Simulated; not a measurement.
Task: Sg IV, 103 electrons, occupied as [Rn] 5f14 6d(3/2: 2, 5/2: 0) 7s1 (not the ground configuration). All-electron calculation, Dirac Kohn-Sham, BLYP, spin-unpolarised, spherical densities, finite nucleus; Fermi nuclear charge, rms radius 5.97 fm (estimated from 0.836 A^(1/3) + 0.57 fm). Program: a radial shooting solver on a logarithmic mesh with Libxc functionals. Some entries of the table are withheld. Estimate them.

orbital  occ.  eigenvalue (eV)  <r^2> (bohr^2)
1s1/2       2        -165157.5       0.0001705
2s1/2       2        -32703.69        0.002446
2p1/2       2        -31774.18        0.001613
2p3/2       4        -23801.76        0.002763
3s1/2       2              (1)         0.01601
3p1/2       2        -8193.068             (2)
3p3/2       4        -6290.042             (3)
3d3/2       4        -5591.816         0.01479
3d5/2       6        -5244.878         0.01633
4s1/2       2        -2402.826         0.07238
4p1/2       2        -2189.838         0.07072
4p3/2       4        -1659.972         0.09545
4d3/2       4        -1326.299         0.09164
4d5/2       6        -1235.989         0.09890
4f5/2       6        -796.6333         0.08677
4f7/2       8        -770.7188         0.09002
5s1/2       2        -604.2442          0.2872
5p1/2       2              (4)          0.3016
5p3/2       4              (5)          0.4067
5d3/2       4        -233.8952          0.4750
5d5/2       6        -212.8904          0.5155
6s1/2       2        -119.0984           1.306
6p1/2       2         -89.2539           1.553
6p3/2       4         -63.7465           2.268
5f5/2       6         -60.5174          0.8556
5f7/2       8         -56.8034          0.9048
6d3/2       2         -31.2747           4.152
7s1/2       1         -30.6204           7.205
6d5/2       0         -29.3430           4.607

Result: 
(1) 3s1/2 eigenvalue (eV): -8638.105
(2) 3p1/2 <r^2> (bohr^2): 0.01410
(3) 3p3/2 <r^2> (bohr^2): 0.02008
(4) 5p1/2 eigenvalue (eV): -512.4593
(5) 5p3/2 eigenvalue (eV): -367.8661

Timing: the run behind this took 0.28 s of wall time on one thread (processor not recorded).
